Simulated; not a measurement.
Species: La. Configuration: [Xe] 6s2 7s1 (not the ground configuration).

All-electron calculation, Dirac Kohn-Sham, LDA (Slater exchange, Perdew-Wang correlation), spin-unpolarised, spherical densities, point nucleus. Program: a radial shooting solver on a logarithmic mesh with Libxc functionals.

Energy parts (eV):
| part | energy |
|---|---|
| total | -231049.96 |
| kinetic | 247219.82 |
| electron-nucleus | -562029.05 |
| Hartree | 89125.17 |
| exchange-correlation | -5365.90 |

Orbitals (lengths in bohr, moments of r in powers of bohr; r(max) is where P^2 peaks; r(90%) holds 90 % of the orbital's charge):
1s1/2: occ. 2; eigenvalue (eV) -38684.59; r(max) 0.01609; <1/r> 61.97; <r^2> 0.0008549; r(90%) 0.0452; small-component weight 4.44e-02
2s1/2: occ. 2; eigenvalue (eV) -6161.300; r(max) 0.09117; <1/r> 14.58; <r^2> 0.01358; r(90%) 0.166; small-component weight 9.60e-03
2p1/2: occ. 2; eigenvalue (eV) -5813.578; r(max) 0.06951; <1/r> 14.57; <r^2> 0.009968; r(90%) 0.148; small-component weight 9.65e-03
2p3/2: occ. 4; eigenvalue (eV) -5400.981; r(max) 0.07468; <1/r> 13.24; <r^2> 0.01123; r(90%) 0.156; small-component weight 9.09e-03
3s1/2: occ. 2; eigenvalue (eV) -1321.518; r(max) 0.2609; <1/r> 5.246; <r^2> 0.09310; r(90%) 0.419; small-component weight 2.92e-03
3p1/2: occ. 2; eigenvalue (eV) -1174.647; r(max) 0.2474; <1/r> 5.162; <r^2> 0.08786; r(90%) 0.413; small-component weight 2.86e-03
3p3/2: occ. 4; eigenvalue (eV) -1094.274; r(max) 0.2587; <1/r> 4.832; <r^2> 0.09552; r(90%) 0.430; small-component weight 2.71e-03
3d3/2: occ. 4; eigenvalue (eV) -836.0889; r(max) 0.2081; <1/r> 4.698; <r^2> 0.07855; r(90%) 0.404; small-component weight 2.59e-03
3d5/2: occ. 6; eigenvalue (eV) -818.8740; r(max) 0.2113; <1/r> 4.614; <r^2> 0.08073; r(90%) 0.409; small-component weight 2.55e-03
4s1/2: occ. 2; eigenvalue (eV) -270.6729; r(max) 0.6086; <1/r> 2.174; <r^2> 0.4837; r(90%) 0.941; small-component weight 8.99e-04
4p1/2: occ. 2; eigenvalue (eV) -216.6350; r(max) 0.6189; <1/r> 2.071; <r^2> 0.5182; r(90%) 0.983; small-component weight 8.35e-04
4p3/2: occ. 4; eigenvalue (eV) -199.4038; r(max) 0.6433; <1/r> 1.962; <r^2> 0.5608; r(90%) 1.02; small-component weight 7.83e-04
4d3/2: occ. 4; eigenvalue (eV) -110.6765; r(max) 0.6673; <1/r> 1.743; <r^2> 0.6746; r(90%) 1.15; small-component weight 6.42e-04
4d5/2: occ. 6; eigenvalue (eV) -107.6874; r(max) 0.6754; <1/r> 1.716; <r^2> 0.6918; r(90%) 1.16; small-component weight 6.28e-04
5s1/2: occ. 2; eigenvalue (eV) -44.0162; r(max) 1.403; <1/r> 0.8619; <r^2> 2.687; r(90%) 2.22; small-component weight 2.05e-04
5p1/2: occ. 2; eigenvalue (eV) -29.1082; r(max) 1.532; <1/r> 0.7634; <r^2> 3.385; r(90%) 2.52; small-component weight 1.65e-04
5p3/2: occ. 4; eigenvalue (eV) -26.4826; r(max) 1.598; <1/r> 0.7252; <r^2> 3.699; r(90%) 2.63; small-component weight 1.52e-04
6s1/2: occ. 2; eigenvalue (eV) -6.5416; r(max) 3.517; <1/r> 0.3220; <r^2> 17.57; r(90%) 5.70; small-component weight 3.48e-05
7s1/2: occ. 1; eigenvalue (eV) -1.3050; r(max) 9.207; <1/r> 0.1249; <r^2> 109.6; r(90%) 14.0; small-component weight 5.98e-06

The highest occupied level is 7s1/2 at -1.305 eV. The density falls to 0.001 e/bohr^3 at r = 5.13 bohr.

Timing: the run behind this took 0.14 s of wall time on one thread (processor not recorded).
